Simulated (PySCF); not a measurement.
CAuClO, triplet, at a GFN2-xTB geometry of the parent state (such geometries of metal compounds can be far from the true shape) (an excited state: this is gold(I) carbonyl chloride, Cl-Au-CO, whose ground state is a closed-shell singlet) (core potentials on Au).

PySCF was given this input:
```python
from pyscf import gto, scf

mol = gto.Mole()
mol.atom = '''
    Au    0.001880   -0.017100    0.017468
    Cl   -0.206774    1.681418   -1.518866
    O     0.289952   -2.337265    2.088442
    C     0.174507   -1.422516    1.288871
'''
mol.basis = 'def2-tzvp'
mol.ecp = {'Au': 'def2-tzvp'}
mol.charge = 0
mol.spin = 2
mol.verbose = 5
mol.build()

mf = scf.UHF(mol)
mf = mf.density_fit(auxbasis='def2-universal-jkfit')
mf.kernel()
```

### Question
Predict the total energy from DF-HF/def2-TZVP (PySCF).

### Answer
-706.8969 Eh

### Question
What dipole moment does DF-HF/def2-TZVP give?

### Answer
0.23 D

### Question
What HOMO energy does DF-HF/def2-TZVP give?

### Answer
-3.68 eV

### Question
Give the <S^2> at the level DF-HF/def2-TZVP.

### Answer
2.023

### Question
Give the number of basis functions at the level DF-HF/def2-TZVP.

### Answer
139

These values belong to the state on which the SCF converged, which isn't shown to be the lowest.
